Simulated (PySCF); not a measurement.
Isomers of C2H11GeNSi, one conformer each; single-point electronic energies without zero-point terms and without any empirical dispersion term.

Level: PBE0/def2-SVPD in PySCF, non-relativistic, each on one gas-phase PBE0-D3(BJ)/def2-SVP geometry that isn't relaxed in the solvent. The solvent is an IEF-PCM continuum (cavity from Bondi-type radii × 1.2). The model holds no explicit solvent molecules, cavitation or dispersion. Spin–orbit coupling is left out although an atom past zinc is present.

| isomer | relative energy, gas (kJ/mol) | dipole (D) |
| --- | --- | --- |
| `C[SiH](C)[NH][GeH3]` | 0.0 | 0.58 |
| `[CH3][GeH2][CH2][SiH2]N` | 30.3 | 0.85 |
| `[GeH2]([NH][SiH3])[CH2]C` | 59.4 | 1.06 |
| `C[CH2][Ge@@H]([NH2])[SiH3]` | 82.5 | 1.75 |
| `[GeH3][SiH2]NCC` | 88.4 | 1.55 |
| `CC[N]([SiH3])[GeH3]` | 112.7 | 0.88 |
| `CN(C)[SiH2][GeH3]` | 123.0 | 1.19 |

**Question.** How do the relative energies look in cyclohexane (ε = 2.017)?

**Answer.** 
| isomer | relative energy, solvent (kJ/mol) | E(solvent) − E(gas) (kJ/mol) | dipole in solvent (D) |
| --- | --- | --- | --- |
| `C[SiH](C)[NH][GeH3]` | 0.0 | -3.5 | 0.66 |
| `[CH3][GeH2][CH2][SiH2]N` | 27.8 | -5.9 | 0.96 |
| `[GeH2]([NH][SiH3])[CH2]C` | 60.0 | -2.9 | 1.18 |
| `C[CH2][Ge@@H]([NH2])[SiH3]` | 80.3 | -5.6 | 1.99 |
| `[GeH3][SiH2]NCC` | 88.5 | -3.3 | 1.71 |
| `CC[N]([SiH3])[GeH3]` | 114.7 | -1.5 | 0.99 |
| `CN(C)[SiH2][GeH3]` | 124.6 | -1.8 | 1.32 |

The order is unchanged. Conformers: `[CH3:1][SiH:2]([CH3:3])[NH:4][GeH3:5]` with C1–Si2–N4–Ge5 -146°; `[CH3:1][GeH2:2][CH2:3][SiH2:4][NH2:5]` with C1–Ge2–C3–Si4 62°, Ge2–C3–Si4–N5 53°, C3–Si4–N5–H 72° and -68°; `[CH3:1][CH2:2][GeH2:3][NH:4][SiH3:5]` with C1–C2–Ge3–N4 53°, C2–Ge3–N4–Si5 64°; `[CH3:1][CH2:2][Ge@@H:3]([NH2:4])[SiH3:5]` with C1–C2–Ge3–N4 -61°, C2–Ge3–N4–H -59° and 68°; `[CH3:1][CH2:2][NH:3][SiH2:4][GeH3:5]` with C1–C2–N3–Si4 83°, C2–N3–Si4–Ge5 49°; `[CH3:1][CH2:2][N:3]([SiH3:4])[GeH3:5]` with C1–C2–N3–Si4 92°; `[CH3:1][N:2]([CH3:3])[SiH2:4][GeH3:5]` with C1–N2–Si4–Ge5 158°. `[CH3][GeH2][CH2][SiH2]N` gains most from the continuum, while `C[CH2][Ge@@H]([NH2])[SiH3]` has the largest gas-phase dipole. The gains span 4.4 kJ/mol, the gas-phase energies 123.0 kJ/mol.

Timing: 14 timed runs behind this (TDDFT PBE0/def2-SVPD; inputs of 16 atoms) needed 30 to 73 s of wall time each (median 43 s), on one thread of Arm Neoverse V1 or Arm Neoverse V2 (where recorded). Some hosts were shared, so the times are rough.
